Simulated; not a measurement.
W(CO)6 (WC6O6). Charge 0, multiplicity 1. Geometry r2SCAN-D4/def2-SVP; atoms count from 1.

```xyz
13

W     0.000    0.000    0.000
C    -0.341    1.008    1.781
O    -0.530    1.565    2.767
C     0.341   -1.007   -1.781
O     0.529   -1.564   -2.768
C     1.900    0.827   -0.106
O     2.952    1.284   -0.165
C    -1.899   -0.828    0.105
O    -2.950   -1.287    0.163
C    -0.762    1.614   -1.058
O    -1.184    2.507   -1.643
C     0.762   -1.613    1.059
O     1.183   -2.506    1.646
```

In the def2 sets W takes a core potential; there is no spin–orbit coupling.

Estimate the Mulliken populations from the PBE0/def2-TZVP orbitals of the program.


```csv
atom,charge (e),d electrons
W1,0.12,4.80
C2,0.06,–
O3,-0.08,–
C4,0.06,–
O5,-0.08,–
C6,0.06,–
O7,-0.08,–
C8,0.06,–
O9,-0.08,–
C10,0.06,–
O11,-0.08,–
C12,0.06,–
O13,-0.08,–
```
Mulliken values depend strongly on the basis.

And the Mayer bond orders between heavy atoms (over 0.3)?

W1–C2 0.93 (2.07 Å); W1–C4 0.93 (2.07 Å); W1–C6 0.93 (2.07 Å); W1–C8 0.93 (2.07 Å); W1–C10 0.93 (2.07 Å); W1–C12 0.93 (2.07 Å); C2–O3 2.30 (1.15 Å); C4–O5 2.30 (1.15 Å); C6–O7 2.30 (1.15 Å); C8–O9 2.30 (1.15 Å); C10–O11 2.30 (1.15 Å); C12–O13 2.30 (1.15 Å).
